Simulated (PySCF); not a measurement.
Unrelated species, one level of theory. Computed with TDDFT CAM-B3LYP/def2-SVPD, vertical, gas phase, core orbitals frozen in the response in PySCF 2.14.0, density-fitted response routines. Geometries: GFN2-xTB; one conformer of each isolated species. Triplets are in the Tamm–Dancoff approximation. Ions are computed without counter-ions or solvent.

Question: Rank by computed S1–T1 gap, lowest first.
A. `C=Cc1cc[s+]cc1F`
B. `FCC1CC1`
C. `C1=NN=CO1`
D. `C/C(=N\N=C)C=C`
E. `C1C(=O)CCOC1`
F. `c1(CF)[c+]2CSC(c21)=C`
G. `C1(=CC[C@H]2[C@@H]1C=C2)C`
H. `C=CC1=C(C=C)CC1`

Answer: B (0.17 eV), E (0.56 eV), C (1.06 eV), F (1.20 eV), D (1.50 eV), A (1.69 eV), G (1.84 eV), H (2.21 eV).

```tsv
SMILES	S1−T1 (eV)	S1 (eV)	T1 (eV)	S1 mainly	T1 mainly	f(S1)
FCC1CC1	0.17	8.35	8.18	H→L (85%)	H→L (78%)	0.010
O=C1CCOCC1	0.56	4.37	3.81	H→L (87%)	H→L (86%)	0.000
c1nnco1	1.06	5.79	4.73	H→L (98%)	H-1→L (92%)	0.000
C=C1SC[c+]2c(CF)c21	1.20	3.35	2.15	H→L (95%)	H→L (90%)	0.074
C=C/C(C)=N/N=C	1.50	4.57	3.06	H→L+1 (49%)	H→L (89%)	0.044
C=Cc1cc[s+]cc1F	1.69	4.04	2.36	H→L (96%)	H→L (94%)	0.465
CC1=CC[C@@H]2C=C[C@H]12	1.84	6.06	4.23	H→L (93%)	H-1→L (40%)	0.024
C=CC1=C(C=C)CC1	2.21	4.67	2.46	H→L (98%)	H→L (93%)	0.899
```

H and L stand for HOMO and LUMO. For `c1nnco1`, `C=C/C(C)=N/N=C` and `CC1=CC[C@@H]2C=C[C@H]12` the leading configurations of S1 and T1 differ. Singlets come from full response and triplets from the Tamm–Dancoff approximation.

Run times: 8 timed runs behind this (TDDFT CAM-B3LYP/def2-SVPD; inputs of 7 to 18 atoms) needed 5.8 to 96 s of wall time each (median 54 s), on one thread of various Arm Neoverse and Intel Xeon processors (where recorded). Some hosts were shared with other jobs, which can slow a run.
